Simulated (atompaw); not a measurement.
# Pseudopotential generation for Co: PAW (atompaw), PBE, scalar-relativistic.

- Element: Co (Z = 27)
- Generator: atompaw 4.2.0.5
- Type: PAW
- Functional: PBE
- Relativity: scalar-relativistic
- Frozen core: [Ne]
- Valence charge: 17
- Reference configuration: 3s2 3p6 3d7 4s1.5 4p0.5
- Partial waves: 3s (bound); 4s (bound); 3p (bound); 4p (bound); 3d (bound); 3d channel at 0.1 Ry
- Local potential: bessel scheme, radius 1.20 bohr
- Core correction: smooth core density matched at 1.24 bohr
- Augmentation charge: sinc compensation charge, radius 1.45 bohr; PAW radius 1.80 bohr; waves and projectors: bloechl

All-electron outer shells of the reference configuration (PBE, scalar-relativistic, ld1.x):

```csv
shell,level (eV),outermost node (bohr),outermost maximum (bohr)
2s,-899.93,0.08,0.21
2p,-770.87,–,0.17
3s,-103.38,0.31,0.66
3p,-66.62,0.28,0.68
3d,-9.16,–,0.66
4s,-6.09,0.96,2.29
4p,-1.73,1.05,3.17
```

What the tests gave:

| Property | Result |
| --- | --- |
| Cutoffs needed | 60 Ry and 80 Ry (the cutoffs (Ry, on a coarse ladder) from which the occupation-weighted sum of valence levels, in a spherical-Bessel basis at the reference potential, stays within 10 and 1 mRy of its value at 400 Ry) |
| Ghost test | no extra level below or beside the all-electron valence levels (s, p, d, f tested) (spherical-Bessel basis up to 400 Ry, 20 bohr box) |
| Lowest eigenvalue of the overlap operator | 0.60 (s channel) |
| Overlap eigenvalues printed by atompaw (projector basis) | 0.0764, 0.749, 2.62, 5.14, 10.7, 24.1 |
| Share of each valence orbital outside the PAW sphere | 3s 0 %, 4s 84 %, 3p 1 %, 4p 95 %, 3d 11 % |

Generation and tests took about 12 s on one core of a shared server CPU.
